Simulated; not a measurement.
The cluster BeC4, relaxed as a singlet with RKS PBE0-D4/def2-TZVP, starting from the GFN1-xTB geometry. Force threshold 0.02 eV/Å.

The restricted singlet is unstable towards broken spin symmetry in Hartree–Fock (as tested in another run); at PBE0-D4/def2-TZVP this wasn't settled. Another isomer (singlet) lies 0.90 eV lower at PBE0-D4/def2-TZVP; other spin states weren't run for this one.

Start:

```csv
atom,x (Å),y (Å),z (Å)
Be1,-1.357,-0.260,0.213
C2,0.436,0.169,-0.559
C3,0.180,-0.149,1.004
C4,-0.628,0.139,-1.232
C5,1.369,0.100,0.575
```

(1) Estimate the energy that the relaxation releases and the steps that it takes.

(2) Does the start keep its bonding and symmetry?

(3) Predict the relaxed structure.

Results:

(1) 23.0 kJ/mol, in 8 steps; 7.5 s on 4 threads of Arm Neoverse V1 on a shared host. No frequencies were taken in this run, so the end may be a saddle point.

(2) By distances, no bond broke or formed. The bond that changes most is Be1–C2, from 2.00 to 1.79 Å (atoms count from 1). Point group Cs at the start, Cs at the end, both within 0.05 Å.

(3) 
```xyz
5

Be   -1.240   -0.230    0.172
C     0.349    0.157   -0.546
C     0.213   -0.168    1.114
C    -0.656    0.145   -1.309
C     1.333    0.097    0.569
```
Bond lengths: 4 × C–C 1.26 to 1.70 Å; 3 × Be–C 1.64 to 1.79 Å.
